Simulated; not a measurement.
Results of a calculation; reference values are marked as such.
Q: Species: Hs I. Configuration: [Rn] 5f14 6d6 7s2. Code: a radial shooting solver on a logarithmic mesh with Libxc functionals. Model: non-relativistic Kohn-Sham, HCTH/407, spin-unpolarised, spherical densities, point nucleus; relativity is left out, which matters for an element this heavy. Some entries of the table are withheld. Estimate them.

orbital,occ.,eigenvalue (eV),<r> (bohr)
1s,2,-140136.5,(1)
2s,2,-25128.63,0.05819
2p,6,-24447.53,0.04897
3s,2,-6684.785,(2)
3p,6,-6338.365,0.1352
3d,10,-5689.866,0.1163
4s,2,-1841.065,0.2969
4p,6,-1671.847,0.2940
4d,10,-1353.616,0.2854
4f,14,-905.2136,0.2642
5s,2,-430.7056,0.5863
5p,6,-358.1189,0.6019
5d,10,-226.8405,0.6407
6s,2,-64.4854,(3)
5f,14,-62.0012,0.7592
6p,6,-42.0204,1.391
6d,6,-8.6281,1.924
7s,2,-4.5659,3.693
7p,0,-1.5806,5.178

A: 
(1) 1s <r> (bohr): 0.01399
(2) 3s <r> (bohr): 0.1431
(3) 6s <r> (bohr): 1.267

The calculation behind this took 0.16 s of wall time on one thread (processor not recorded).
